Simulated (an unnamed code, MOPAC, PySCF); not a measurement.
Noncovalent pair: HF (SMILES F) (first 2 atoms) with CH6Si (SMILES C[SiH3]); geometry from B3LYP-D3(BJ)/def2-TZVP, rigid monomers moved along the line of their centres of mass till H2···H8 is 2.29 Å.
(charge 0, multiplicity 1):
```xyz
10

F      0.4622     0.6342    -0.3607
H      0.7698     0.1600     0.3807
C     -1.3324     0.3594     3.2952
Si     0.1654    -0.6985     3.6586
H     -1.0358     1.3686     3.0059
H     -1.9728     0.4300     4.1763
H     -1.9193    -0.0635     2.4786
H      1.0392    -0.7915     2.4484
H     -0.2092    -2.0861     4.0128
H      1.0013    -0.1236     4.7366
```

Monomers are frozen at their geometry in the pair; levels with a basis set take the counterpoise correction. Rows marked so take none.

Frozen-core correlation. Rows in 6-31G* carry no dispersion term and start afresh at each structure (6-31G* with six Cartesian d functions). The state reached by PM3 isn't checked.

The values were computed with the unnamed code with Gaussian orbitals; MOPAC for PM3 (differences of heats of formation); PySCF for 6-31G* rows, the dispersion terms. Values without a source in brackets are computed.

```csv
level,interaction energy (kcal/mol)
PM3,-1.71
HF/6-31G* (no counterpoise),-1.34
PBE0-D3(BJ)/def2-TZVPPD,-2.01
PBE0-D4/def2-TZVPPD,-1.86
M06-2X/6-31G* (no counterpoise),-1.80
MP2/aug-cc-pV(D+d)Z,-1.53
SCS-MP2/aug-cc-pV(D+d)Z,___
SCS-MP2/aug-cc-pV(T+d)Z,-1.48
CCSD/aug-cc-pV(D+d)Z,-1.48
```

### Question
Complete the blanks.

### Answer

- SCS-MP2/aug-cc-pV(D+d)Z, interaction energy (kcal/mol): -1.39
